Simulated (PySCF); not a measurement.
Numbering as in the mapped SMILES `[CH3:1][S:2][c:3]1[cH:4][cH:5][c:6]([CH:7]=[O:8])[p:9][cH:10]1`. Each H is labelled by its parent atom.

[PySCF 2.14: PBE0/pcSseg-1 with gauge-including orbitals; PBE0-D3(BJ)/def2-SVP structure; rapidly exchanging positions averaged; non-relativistic; a single conformation; gas phase]

References, each an isolated molecule treated in the same way: TMS for 13C.

Question: Do the 13C shifts follow the atomic charges (in e)? Tabulate both.

Answer: 
| atoms | hybridisation | δ (ppm) | σ para (ppm) | Hirshfeld | IAO | Mulliken | ESP-fitted |
| --- | --- | --- | --- | --- | --- | --- | --- |
| C7 | sp2 | 193.9 | -254 | +0.11 | +0.25 | +0.34 | +0.28 |
| C6 | sp2 | 164.1 | -246 | -0.09 | -0.30 | -0.57 | +0.44 |
| C10 | sp2 | 162.1 | -236 | -0.12 | -0.40 | -0.35 | +0.05 |
| C3 | sp2 | 159.4 | -235 | -0.00 | -0.08 | -0.29 | -0.37 |
| C5 | sp2 | 146.7 | -217 | -0.03 | -0.11 | +0.03 | -0.87 |
| C4 | sp2 | 125.3 | -196 | -0.06 | -0.17 | -0.05 | +0.52 |
| C1 | sp3 | 17.3 | -85 | -0.11 | -0.51 | -0.43 | -0.31 |

Correlation coefficients of δ with charge over these carbons: Hirshfeld +0.55, IAO +0.68, Mulliken +0.40, ESP-fitted +0.26; with the paramagnetic shielding -0.99. Among the 6 sp2 carbons alone: Hirshfeld +0.58, IAO +0.51, Mulliken +0.24, ESP-fitted +0.08. With so few points, grouped by hybridisation, these coefficients are fragile. Charge is one influence among several: hybridisation and low-lying excitations act through the paramagnetic term.

Shifts are as computed. Against solution values, carbons near 30 ppm lie about +2 ppm off and those near 130 ppm about +5 ppm; carbons on S a further +3 ppm (rms about the fit 1.9 ppm; single classes can miss by 10 ppm). Of 1328 compounds with measured shifts, 309 miss one by over three times the rms of a fit or turn the order of signals round; such compounds aren't used in these exercises. Signals without a measured value on file couldn't be tested in this way; 1H shifts scatter by 0.2 ppm about their fit, and single ones miss by 0.5 ppm.

Cost: the PBE0/pcSseg-1 NMR shielding run behind this (17 atoms in its input) took 49 s of wall time on one thread of Arm Neoverse V1, with a peak memory of 1 GiB. The host was shared, so the time is rough.
